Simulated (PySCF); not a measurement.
Al(F)(Cl)2(OH2) (AlCl2FH2O), SMILES O.[F][Al]([Cl])[Cl] (of its parts, which are bonded in the computed structure), neutral, multiplicity 1.

Geometry: B3LYP-D3(BJ)/def2-SVP. The structure was generated by enumeration; whether it is a known compound was not checked.

All values below come from TDA-CAM-B3LYP/def2-SVPD in PySCF 2.14.0.

Vertical excitations. Isolated molecule, no solvent.

```json
[
 {"state": "S1", "energy (eV)": "7.15", "λ (nm)": "173", "f": "0.023", "main pairs": "HOMO→LUMO 85 %"},
 {"state": "S2", "energy (eV)": "7.38", "λ (nm)": "168", "f": "0.007", "main pairs": "HOMO−1→LUMO 76 %"},
 {"state": "S3", "energy (eV)": "7.68", "λ (nm)": "161", "f": "0.074", "main pairs": "HOMO−2→LUMO 77 %"},
 {"state": "S4", "energy (eV)": "7.75", "λ (nm)": "160", "f": "0.136", "main pairs": "HOMO−3→LUMO 80 %"},
 {"state": "S5", "energy (eV)": "8.23", "λ (nm)": "151", "f": "0.010", "main pairs": "HOMO→LUMO+1 73 %"},
 {"state": "S6", "energy (eV)": "8.51", "λ (nm)": "146", "f": "0.009", "main pairs": "HOMO−1→LUMO+1 41 %, HOMO−4→LUMO 38 %"},
 {"state": "S7", "energy (eV)": "8.65", "λ (nm)": "143", "f": "0.124", "main pairs": "HOMO−4→LUMO 45 %, HOMO−1→LUMO+1 28 %"},
 {"state": "S8", "energy (eV)": "8.75", "λ (nm)": "142", "f": "0.034", "main pairs": "HOMO−2→LUMO+1 39 %, HOMO−3→LUMO+1 34 %"},
 {"state": "S9", "energy (eV)": "8.88", "λ (nm)": "140", "f": "0.027", "main pairs": "HOMO−2→LUMO+1 36 %, HOMO−3→LUMO+1 36 %"},
 {"state": "S10", "energy (eV)": "9.16", "λ (nm)": "135", "f": "0.047", "main pairs": "HOMO−5→LUMO 53 %, HOMO→LUMO+2 13 %, HOMO−6→LUMO 11 %"},
 {"state": "T1", "energy (eV)": "6.99", "λ (nm)": "177", "f": "0", "main pairs": "HOMO→LUMO 78 %"},
 {"state": "T2", "energy (eV)": "7.18", "λ (nm)": "173", "f": "0", "main pairs": "HOMO−1→LUMO 64 %, HOMO−2→LUMO 11 %"},
 {"state": "T3", "energy (eV)": "7.43", "λ (nm)": "167", "f": "0", "main pairs": "HOMO−2→LUMO 39 %, HOMO−3→LUMO 24 %, HOMO−1→LUMO 12 %, HOMO−1→LUMO+1 8 %"},
 {"state": "T4", "energy (eV)": "7.48", "λ (nm)": "166", "f": "0", "main pairs": "HOMO−3→LUMO 43 %, HOMO−2→LUMO 29 %"}
]
```
Triplets are in the Tamm–Dancoff approximation.
